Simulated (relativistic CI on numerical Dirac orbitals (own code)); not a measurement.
**One change at a time: Fm⁷⁵⁺**

Base calculation: Dirac-Coulomb-Breit CI, separate exchange-only KLI orbitals for each configuration, model QED (radiative potential, 1s self-energy scaled to tabulated hydrogen-like ionisation energies), unscaled Slater integrals.

Configurations in the expansion (outside the closed core [Ne]): 3s2 3p6 3d7, 3s2 3p5 3d8, 3s2 3p4 3d9, 3s 3p6 3d8, 3p6 3d9, 3s 3p5 3d9, 3s2 3p6 3d6 4s, 3s2 3p6 3d6 4p, 3s2 3p4 3d8 4s, 3s2 3p6 3d6 4d, 3s2 3p5 3d7 4s, 3s2 3p6 3d6 4f, 3s2 3p4 3d8 4p, 3s2 3p5 3d7 4p, 3s2 3p6 3d5 4s2, 3s2 3p6 3d6 5s. Levels of other configurations are missing.

Variants: (1) valence Slater integrals scaled by 0.9; (2) configuration mixing switched off. Shifts of the energy above 3s2 3p6 3d7 4F_9/2, in eV, for the lowest level and the first level of each name with at least 55 % of one term (blank where a level changes its place among those of its configuration and J or its character, or is not in the variant):

```
               Level     Base   Δ(1)   Δ(2)
  3s2 3p6 3d7 4F_9/2     0.00   0.00   0.00
  3s2 3p6 3d7 4F_7/2   283.39  +0.57  -0.19
 3s2 3p6 3d7 2H_11/2   302.90  -1.90  -0.52
  3s2 3p6 3d7 2F_7/2   316.24  -2.76  +0.35
  3s2 3p6 3d7 2F_5/2   321.59  -3.23  +0.57
  3s2 3p6 3d7 2D_3/2   350.85  -5.77  +1.84
  3s2 3p6 3d7 4F_5/2   576.27  +0.17  -0.01
3s2 3p5 3d8 4G°_11/2   799.57  +3.65  -0.51
 3s2 3p5 3d8 4F°_9/2   827.16  +0.95  +0.15
 3s2 3p5 3d8 2P°_1/2   846.71  -0.64  +0.34
 3s2 3p5 3d8 2P°_3/2   869.46  -2.67  +0.83
 3s2 3p5 3d8 4G°_9/2  1093.69  +2.41  -0.35
3s2 3p5 3d8 2H°_11/2  1122.00  -0.82  -0.36
 3s2 3p5 3d8 2G°_9/2  1152.55  -3.49  +0.17
```

At this charge energies of transitions that change n are usually good to better than 1 %, and those within a shell (Δn = 0) to a few per cent.

Ionisation energy from the two ground configurations alone: base 9773.04 eV. The NIST ASD value (theoretical) is 9770 eV.

LS names give the leading component of a level, which can be under half, so a name can repeat, a term be missing and a line seem to break the LS rules.

Timing: 3 timed runs behind this took 1.4 to 1.5 s of wall time each, on one thread (processor not recorded).
